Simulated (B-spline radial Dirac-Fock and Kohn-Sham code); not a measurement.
**X-ray emission lines of Cf²⁴⁺**

System: californium as Cf²⁴⁺, configuration [Xe] 4f14 5d6.

These are calculated numbers from a radial B-spline solver; the model is Dirac-Fock energy differences between relaxed states, corrected for Breit and QED terms. A line energy is the difference of two single-hole energies; the list is a selection of electric-dipole transitions between resolved j subshells. Electron correlation is not included.

```tsv
line	energy (eV)	wavelength (Å)
Kβ2' (K-N3)	133662.4	0.092759
Kβ2'' (K-N2)	133325.9	0.092993
Kβ1 (K-M3)	129815.7	0.095508
Kβ3 (K-M2)	128585.9	0.096421
Kα1 (K-L3)	115030.1	0.10778
Kα2 (K-L2)	109827.8	0.11289
Lγ4 (L1-O3)	25837.0	0.47987
Lγ3 (L1-N3)	24746.1	0.50102
Lγ2 (L1-N2)	24409.7	0.50793
Lγ1 (L2-N4)	24135.5	0.51370
Lγ5 (L2-N1)	23307.3	0.53196
Lβ3 (L1-M3)	20899.4	0.59324
```
